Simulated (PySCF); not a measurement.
Induced dipoles and field energies

Species: In(NEt3)H3, C6H18InN.
Cartesian coordinates in Å at the PBE0-D3(BJ)/def2-SVP level; atoms count from 1:
```xyz
26
C6H18InN angstrom
In     0.169    0.104   -2.520
N      0.156    0.054   -0.097
C     -1.031   -0.679    0.379
C     -2.356   -0.038    0.020
C      0.157    1.478    0.296
C      0.091    1.775    1.786
C      1.399   -0.600    0.355
C      1.587   -2.030   -0.113
H     -0.962   -0.824    1.476
H     -0.991   -1.681   -0.072
H     -2.524    0.915    0.543
H     -3.173   -0.717    0.300
H     -2.430    0.149   -1.062
H      1.069    1.919   -0.136
H     -0.681    1.966   -0.221
H      0.951    1.370    2.340
H     -0.827    1.385    2.250
H      0.093    2.865    1.934
H      1.451   -0.570    1.460
H      2.229    0.015   -0.025
H      0.855   -2.722    0.328
H      2.586   -2.374    0.192
H      1.523   -2.112   -1.208
H      1.898    0.297   -2.667
H     -0.830    1.519   -2.740
H     -0.549   -1.458   -2.826
```

Level: CAM-B3LYP/def2-SVPD (PySCF); nuclei fixed, core orbitals frozen in the response. Permanent dipole (-0.111, -0.124, 4.533) D (1 au = 2.5417 D). Static polarisability (au):

```
x   123.31  -3.35  -0.38
y    -3.35 122.09   2.72
z    -0.38   2.72 125.58
```

Only the terms in μ and α are kept: μ(F) = μ + αF and ΔE = −μ·F − ½ F·αF.

(1) A field of 0.005 au (0.257 V/Å) is applied along each axis in both senses. Find the induced dipole, the size of the total dipole and the two energy terms.

(2) For the field (0.0030, 0.0000, 0.0035) au, what is the induced dipole, and what angle does it make with the field?

(3) At what field along the permanent dipole would the induced dipole along it equal the permanent one, in this linear picture?

(4) What field makes μF equal to kT at 298 K?

(5) A unit point charge sits 10 Å away. Estimate the induction energy −αe²/2R⁴ with the mean polarisability, treating the molecule as a point.

Results:

(1) 
```csv
field along,induced x (D),induced y (D),induced z (D),total size (D),−μ·F (kJ/mol),−½F·αF (kJ/mol)
+x,1.567,-0.043,-0.005,4.759,+0.573,-4.047
−x,-1.567,0.043,0.005,4.839,-0.573,-4.047
+y,-0.043,1.552,0.035,4.788,+0.640,-4.007
−y,0.043,-1.552,-0.035,4.801,-0.640,-4.007
+z,-0.005,0.035,1.596,6.131,-23.412,-4.121
−z,0.005,-0.035,-1.596,2.943,+23.412,-4.121
```

(2) αF = (0.937, -0.001, 1.114) D, at 0.5° to the field. The polarisability along this direction, F·αF/F², is 124.24 au, against a mean of 123.66 au.

(3) The polarisability along the dipole is 125.44 au, so F = 1.7846 au / 125.44 au = 0.0142 au = 0.73 V/Å; higher-order terms are ignored.

(4) kT = 0.9437 × 10⁻³ Eh, so F = 0.000529 au = 2.72 MV/cm.

(5) R = 18.90 bohr, so the energy is −123.7/(2 × 18.90⁴) Eh = -1.27 kJ/mol. The charge–dipole term at its most favourable orientation, −μe/R², is -13.1 kJ/mol.

The structure is a single PBE0-D3(BJ)/def2-SVP conformer in the gas phase; no vibrational or solvent corrections. Atoms past krypton carry effective core potentials; spin–orbit coupling is left out.

Timing: the TDDFT CAM-B3LYP/def2-SVPD run behind this (26 atoms in its input) took 3.1 min of wall time on one thread of Arm Neoverse V1, with a peak memory of 1.9 GiB. The host was shared with other jobs, which can slow a run.
